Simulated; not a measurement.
Input:

Input:
```yaml
crystal:
  periodic: [false, false, false]
  atoms:
    - {symbol: Tl, position_ang: [-0.00000000, -0.00000000, -0.45908937]}
    - {symbol: Cl, position_ang: [0.00000000, 0.00000000, 2.18742580]}
basis:
  gaussian:
    orbitals: def2-TZVPD
hamiltonian:
  xc: {name: r2SCANh}
total_charge: 1
magnetization: {spin_polarized: true, initial_magnetization: 1}
output: {forces: true}
```

Predict the final energy.

-632.47478 Eh (r2SCANh/def2-TZVPD). The basis has 102 functions.
